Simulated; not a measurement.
Be3+, 1 electrons, occupied as 2s1 (not the ground configuration).

Calculated with a radial shooting solver on a logarithmic mesh with Libxc functionals: non-relativistic Kohn-Sham, SCAN, spin-unpolarised, spherical densities, point nucleus; meta-GGA in the generalised Kohn-Sham scheme; without spin polarisation the odd electron is poorly described.

Energy parts (hartree):
| part | energy |
|---|---|
| total | -1.96585 |
| kinetic | 1.96025 |
| electron-nucleus | -3.96032 |
| Hartree | 0.29933 |
| exchange-correlation | -0.26511 |

Orbitals (lengths in bohr, moments of r in powers of bohr; r(90%) holds 90 % of the orbital's charge):
| orbital | occ. | eigenvalue (hartree) | r(90%) |
|---|---|---|---|
| 2s | 1 | -1.75444 | 2.29 |

The highest occupied level is 2s at -47.741 eV. The electron density at the nucleus is 2.505 e/bohr^3. Virial ratio -V/T = 2.00286.

Run on one thread of a shared host, so times are rough (Intel(R) Xeon(R) Platinum 8375C CPU @ 2.90GHz): 0.43 s of CPU time, 0.43 s wall, 170 iterations on 2476 mesh points.

Empty levels of this run are not shown, since the potential may be unsettled where no density lies.
